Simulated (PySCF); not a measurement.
Species: C3H12OSi2.
Numbering: `[CH3:1][O:2][CH2:3][CH:4]([SiH3:5])[SiH3:6]` (hydrogens: H7, H8, H9 on C1; H10, H11 on C3; H12 on C4; H13, H14, H15 on Si5; H16, H17, H18 on Si6)

The same species was optimised twice, with GFN2-xTB and with PBE0-D3(BJ)/def2-SVP (PySCF), and the same property calculations (PySCF, gas phase) were run on both structures.

```json
{"coordinate": "C4–Si5 (Å)", "GFN2-xTB": "1.912", "PBE0-D3(BJ)/def2-SVP": "1.899", "change": "-0.013"}
{"coordinate": "O2–C3 (Å)", "GFN2-xTB": "1.410", "PBE0-D3(BJ)/def2-SVP": "1.401", "change": "-0.009"}
{"coordinate": "C4–Si6 (Å)", "GFN2-xTB": "1.895", "PBE0-D3(BJ)/def2-SVP": "1.888", "change": "-0.007"}
{"coordinate": "C1–O2 (Å)", "GFN2-xTB": "1.401", "PBE0-D3(BJ)/def2-SVP": "1.394", "change": "-0.007"}
{"coordinate": "C3–C4 (Å)", "GFN2-xTB": "1.516", "PBE0-D3(BJ)/def2-SVP": "1.520", "change": "+0.004"}
{"coordinate": "Si5–C4–Si6 (°)", "GFN2-xTB": "116.4", "PBE0-D3(BJ)/def2-SVP": "111.5", "change": "-4.9"}
{"coordinate": "C3–C4–Si5 (°)", "GFN2-xTB": "105.2", "PBE0-D3(BJ)/def2-SVP": "110.1", "change": "+4.9"}
{"coordinate": "O2–C3–C4 (°)", "GFN2-xTB": "106.6", "PBE0-D3(BJ)/def2-SVP": "108.8", "change": "+2.2"}
{"coordinate": "C3–C4–Si6 (°)", "GFN2-xTB": "111.8", "PBE0-D3(BJ)/def2-SVP": "112.6", "change": "+0.8"}
{"coordinate": "C1–O2–C3 (°)", "GFN2-xTB": "114.4", "PBE0-D3(BJ)/def2-SVP": "113.8", "change": "-0.6"}
{"coordinate": "C1–O2–C3–C4 (°)", "GFN2-xTB": "172", "PBE0-D3(BJ)/def2-SVP": "176", "change": "+4"}
{"coordinate": "O2–C3–C4–Si5 (°)", "GFN2-xTB": "-36", "PBE0-D3(BJ)/def2-SVP": "-46", "change": "-10"}
```

Rotational constants: A = 3163, B = 1352, C = 1011 MHz (GFN2-xTB) against A = 3065, B = 1319, C = 980.4 MHz (PBE0-D3(BJ)/def2-SVP). Point groups within 0.08 Å: C1 and C1.

On the GFN2-xTB structure: HOMO (eV) -7.71 [PBE0/pcSseg-1]; LUMO (eV) 0.67 [PBE0/pcSseg-1]; dipole (D) 1.97 [PBE0/pcSseg-1]; GIAO shielding of C1 (ppm) 126.7 [PBE0/pcSseg-1]; GIAO shielding of O2 (ppm) 292.3 [PBE0/pcSseg-1]; GIAO shielding of C3 (ppm) 111.5 [PBE0/pcSseg-1]; GIAO shielding of C4 (ppm) 181.1 [PBE0/pcSseg-1]; GIAO shielding of Si5/Si6 (mean) (ppm) 422.8 [PBE0/pcSseg-1].

What do these properties become on the PBE0-D3(BJ)/def2-SVP structure?

```csv
property,level,on GFN2-xTB,on PBE0-D3(BJ)/def2-SVP,change
HOMO (eV),PBE0/pcSseg-1,-7.71,-7.65,+0.06
LUMO (eV),PBE0/pcSseg-1,0.67,0.60,-0.07
dipole (D),PBE0/pcSseg-1,1.97,1.75,-0.22
"energy, GFN2-xTB geometry as zero (kcal/mol)",PBE0/pcSseg-1,0.0,-2.1,-2.1
GIAO shielding of C1 (ppm),PBE0/pcSseg-1,126.7,125.6,-1.1
GIAO shielding of O2 (ppm),PBE0/pcSseg-1,292.3,298.1,+5.8
GIAO shielding of C3 (ppm),PBE0/pcSseg-1,111.5,110.5,-1.0
GIAO shielding of C4 (ppm),PBE0/pcSseg-1,181.1,181.7,+0.6
GIAO shielding of Si5/Si6 (mean) (ppm),PBE0/pcSseg-1,422.8,416.9,-5.9
```

The heavy atoms differ by 0.117 Å rms after alignment. Among bonds between heavy atoms C4–Si5 changes most (-0.013 Å). Changes are differences of the printed values. Neither structure is proved a minimum here.

The values belong to the conformer `[CH3:1][O:2][CH2:3][CH:4]([SiH3:5])[SiH3:6]`: C1–O2–C3–C4 176°, O2–C3–C4–Si5 -46°.

Wall times with 18 atoms in the input: PBE0/pcSseg-1 NMR shielding (2 runs), 21 to 22 s each; PBE0-D3(BJ)/def2-SVP geometry optimisation, 78 s. They ran on one thread of Arm Neoverse V2 (where recorded). This isn't a like-for-like benchmark. Some hosts were shared, so the times are rough.
